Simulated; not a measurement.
The numbers below are computed, except where a source is named.
Pu31+, configuration [Kr] 4d10 4f14 5s2 5p1 (the NIST ground configuration). Level of theory: Dirac Kohn-Sham, BLYP, spin-unpolarised, spherical densities, point nucleus; open shells fill j = l - 1/2 first (a radial shooting solver on a logarithmic mesh with Libxc functionals).

Normalised radial functions P(r) = r R(r) (large component), r in bohr:

r,4p3/2,4d3/2,5p1/2
0.001029,0.0071,0.0002,0.0348
0.001523,0.0145,0.0005,0.0495
0.002254,0.0293,0.0011,0.0719
0.003336,0.0581,0.0026,0.1059
0.004936,0.1122,0.0065,0.1576
0.007306,0.2085,0.0162,0.2332
0.01081,0.3653,0.0405,0.3337
0.016,0.5835,0.0989,0.4411
0.02368,0.8008,0.2287,0.4932
0.03505,0.8287,0.4803,0.3694
0.05186,0.3818,0.8594,-0.0357
0.07676,-0.5690,1.1733,-0.5609
0.1136,-1.2101,0.9167,-0.5787
0.1681,-0.3182,-0.2891,0.3192
0.2488,1.5151,-1.6830,0.9602
0.3682,1.9066,-1.8022,-0.1634
0.5493,0.7906,-0.7967,-1.5431
0.8129,0.1055,-0.1300,-1.0286
1.203,0.0030,-0.0052,-0.1751
1.78,0.0000,0.0000,-0.0052

4p3/2: eigenvalue -1932.9 eV, 2 radial nodes at r = 0.0617, 0.180 bohr, <r> = 0.339 bohr, 90 % of the charge inside 0.489 bohr. 4d3/2: eigenvalue -1670.5 eV, 1 radial node at r = 0.156 bohr, <r> = 0.334 bohr, 90 % of the charge inside 0.492 bohr. 5p1/2: eigenvalue -1049.7 eV, 3 radial nodes at r = 0.0505, 0.150, 0.355 bohr, <r> = 0.602 bohr, 90 % of the charge inside 0.844 bohr.

Timing: the calculation behind this took 0.15 s (wall time) on one thread of AMD EPYC 7R43. The host was shared with other jobs.
